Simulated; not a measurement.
Reactions of CH6B2O (`CBBO`).

Isolated molecules relaxed with PBE0-D4/def2-TZVP; ΔE leaves out vibrations. CBS: MP2 limit from def2 TZ/QZ plus the TZ coupled-cluster correction, frozen cores. This one scheme is used for every species. Elements past krypton have def2 core potentials. For Sn outer-core shells are correlated without core-valence functions, which leaves a few kJ/mol of doubt a bond. One conformer a species, not always the lowest.

Question: Order these by ΔE at CCSD(T)/CBS, lowest first. (Best estimate.)
A. `CBBO` + `CC` → `CCBO` + `BC`
B. `CBBO` + HCl → `OBCl` + `BC`
C. `CBBO` + `BCCO` → `BCC(C)O` + `BBO`
D. `CBBO` + `OCO` → `OBOCO` + `BC`
E. `CBBO` + CH₃OH → `COBO` + `BC`
F. `CBBO` + `O=C(O)O` → `CBOC(=O)O` + `BO`
G. `CBBO` + `N[SiH](F)S` → `CS[SiH](N)F` + `BBO`
H. `CBBO` + `[OH][SnH3]` → `OB[O][SnH3]` + `BC`

Answer: H (-184.0 kJ/mol), E (-170.0 kJ/mol), D (-157.3 kJ/mol), F (-148.5 kJ/mol), B (-126.1 kJ/mol), A (-26.6 kJ/mol), C (+24.7 kJ/mol), G (+56.4 kJ/mol).

Largest T1 diagnostic: 0.014, for `CBOC(=O)O`.

Wall-clock times of runs on species here: PBE0-D4/def2-TZVP vibrational analysis (14 runs), 1.5 s to 4 min each. They ran on 2 to 4 threads of various Arm Neoverse and Intel Xeon processors (where recorded). Some shared hosts; development build.
